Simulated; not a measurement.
Results of a calculation; reference values are marked as such.
All-electron atom: the californium ion Cf2+ in [Rn] 5f9 7d1 (not the ground configuration). Code: a radial shooting solver on a logarithmic mesh with Libxc functionals. Model: scalar-relativistic Kohn-Sham, r2SCAN, spin-unpolarised, spherical densities, finite nucleus; meta-GGA in the generalised Kohn-Sham scheme; Fermi nuclear charge, rms radius 5.84 fm (estimated from 0.836 A^(1/3) + 0.57 fm).

Unscreened Slater integrals over Kohn-Sham orbitals (hartree).

integral       value
F0(7d,7d)    0.14890
F2(7d,7d)   0.082072
F4(7d,7d)   0.056755
F0(7d,5f)    0.19942
F2(7d,5f)   0.025989
F4(7d,5f)   0.011456
G1(7d,5f)  0.0093053
G3(7d,5f)  0.0081684
G5(7d,5f)  0.0065043
F0(7d,6p)    0.19513
F2(7d,6p)   0.036985
G1(7d,6p)   0.024628
G3(7d,6p)   0.016761
F0(7d,6s)    0.19813
G2(7d,6s)   0.015394
F0(5f,5f)    0.81145
F2(5f,5f)    0.40158
F4(5f,5f)    0.26176
F6(5f,5f)    0.19203
F0(5f,6p)    0.63871
F2(5f,6p)    0.28017
G2(5f,6p)    0.18065
G4(5f,6p)    0.13392
F0(5f,6s)    0.73641
G3(5f,6s)    0.22719
F0(6p,6p)    0.56400
F2(6p,6p)    0.30943
F0(6p,6s)    0.61619
G1(6p,6s)    0.38128
F0(6s,6s)    0.69453

Derived for the open shells (J is the average intra-shell exchange parameter used in DFT+U). 5f: F4/F2 = 0.652, F6/F2 = 0.478, J = (286 F2 + 195 F4 + 250 F6)/6435 = 0.03324 hartree. 7d: Racah B = F2/49 - 5 F4/441 = 0.001031 hartree, C = 35 F4/441 = 0.004504 hartree, C/B = 4.37, F4/F2 = 0.692, J = (F2 + F4)/14 = 0.009916 hartree.

Cost: the calculation behind this needed 0.19 s of wall time on one thread (processor not recorded).
